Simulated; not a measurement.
Correlation energies from several functionals, in hartree. Species: Cr+ [Ar] 3d5; Og [Rn] 5f14 6d10 7s2 7p6; Ar [Ar]; Tc2+ [Kr] 4d5. Method: non-relativistic Kohn-Sham, exchange-only B88, spin-polarised, spherical densities, point nucleus; computed with a radial shooting solver on a logarithmic mesh with Libxc functionals. Every spin shell is full or empty, so the densities are truly spherical. Functionals are evaluated on that one density, not self-consistently.

| functional | Cr+ | Og | Ar | Tc2+ |
|---|---|---|---|---|
| PW92 | -1.9187 | -12.883 | -1.4227 | -3.8577 |
| VWN5 | -1.9284 | -12.931 | -1.4291 | -3.8757 |
| PZ | -1.9086 | -12.905 | -1.4207 | -3.8497 |
| Wigner | -1.1090 | -6.4039 | -0.92942 | -2.0893 |
| LYP | -1.0054 | -6.5793 | -0.75101 | -2.0249 |
| PW91 | -1.0644 | -8.3869 | -0.76709 | -2.2820 |
| TPSS | -0.97710 | -7.8492 | -0.70720 | -2.1050 |
| revTPSS | -0.99499 | -7.9039 | -0.72449 | -2.1309 |
| SCAN | -0.97817 | -7.9052 | -0.69147 | -2.0975 |

Cost: 4 timed runs behind this took 0.12 to 0.33 s of wall time each, on one thread (processor not recorded).
